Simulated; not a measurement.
BrZn, charge +1, singlet, geometry from GFN2-xTB (such geometries of metal compounds can be far from the true shape).

The program was given this input:
Input:
```yaml
crystal:
  periodic: [false, false, false]
  atoms:
    - {symbol: Zn, position_ang: [-0.00000000, -0.00000000, -1.16683428]}
    - {symbol: Br, position_ang: [0.00000000, 0.00000000, 1.00014367]}
basis:
  gaussian:
    orbitals: def2-TZVP
hamiltonian:
  xc: cam_b3lyp
total_charge: 1
accuracy: high
```

Question: Estimate the total energy that CAM-B3LYP/def2-TZVP returns for this input.

Answer: -4353.487150 Ha

Question: What is the computed number of basis functions (CAM-B3LYP/def2-TZVP)?

Answer: 96
